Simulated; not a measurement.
`FCC(F)=C(F)F` + `[AlH2][I]` → `F[CH2][AlH][I]` + `FC=C(F)F`  (formal exchange of groups at a C–C bond)

Calculated with an electronic-structure code (gas phase, PBE0-D4/def2-TZVP geometries, no zero-point term in ΔE). CBS: MP2 limit from def2 TZ/QZ plus the TZ coupled-cluster correction, frozen cores. DFT in def2-TZVPP. HSE06 is defined as in plane-wave codes. def2 core potentials past Kr. For I outer-core shells are correlated without core-valence functions, which leaves a few kJ/mol of doubt a bond. One conformer a species, not always the lowest.

Q: Is it downhill or uphill in electronic energy at CCSD(T)/CBS, and by how much? (Best estimate.)

A: The calculation gave: Nearly level: ΔE = +0.6 kcal/mol.

Q: What do these levels give: LDA (SPW92), r2SCAN-D4, HSE06-D4, BHLYP-D4, CAM-B3LYP-D4, CCSD/def2-TZVPP? (An estimate is asked.)

A: Computed: LDA (SPW92) 3.1, r2SCAN-D4 1.3, HSE06-D4 1.1, BHLYP-D4 1.0, CAM-B3LYP-D4 1.1, CCSD/def2-TZVPP 1.4 kcal/mol.

Largest T1 diagnostic among the species: 0.013.

Leaving LDA and LC-ωPBE aside and taking each functional with its dispersion term where it has one, the values, not all of them listed here, spread over 3.7 kcal/mol, from BLYP-D4 to B97M-V. LDA lies +2.6 kcal/mol from PBE without D4. From BLYP to BHLYP (50 % exact exchange), in def2-TZVPP and without D4, ΔE moves by +1.8 kcal/mol.

Wall-clock times of runs on species here (4 to 9 atoms): BLYP-D4/def2-TZVPP single point (4 runs), 0.55 to 2.1 s each; PBE0-D4/def2-TZVP vibrational analysis (4 runs), 4.3 s to 2.1 min each. They ran on 2 to 4 threads of Arm Neoverse V2 (where recorded). Some hosts were shared, so the times are rough. The program was a development build.
